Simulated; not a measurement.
Results of a calculation; reference values are marked as such.
Ge4+, configuration [Ar] 3d10.

Code: a radial shooting solver on a logarithmic mesh with Libxc functionals. Model: scalar-relativistic Kohn-Sham, SCAN, spin-polarised, spherical densities, finite nucleus; meta-GGA in the generalised Kohn-Sham scheme; Fermi nuclear charge, rms radius 4.0742 fm.

Energy parts (eV):
| part | energy |
|---|---|
| total | -57022.767 |
| kinetic | 58059.755 |
| electron-nucleus | -136047.960 |
| Hartree | 23111.821 |
| exchange-correlation | -2146.383 |

Orbitals (lengths in bohr, moments of r in powers of bohr; <r^-3> diverges for s and p1/2):
1s: occ. 2; eigenvalue (eV) -11042.46
2s: occ. 2; eigenvalue (eV) -1433.872
2p: occ. 6; eigenvalue (eV) -1257.001; <r^-3> 995.4
3s: occ. 2; eigenvalue (eV) -222.8984
3p: occ. 6; eigenvalue (eV) -168.0375; <r^-3> 134.4
3d: occ. 10; eigenvalue (eV) -78.5869; <r^-3> 14.48

The highest occupied level is 3d at -78.587 eV. The density falls to 0.001 e/bohr^3 at r = 2.34 bohr. Summed over all electrons, <r^2> = 10.59 bohr^2, which gives a Langevin (diamagnetic) susceptibility term of -8.39 x 10^-6 cm^3/mol.

Timing: the run behind this needed 0.18 s on one thread (processor not recorded).
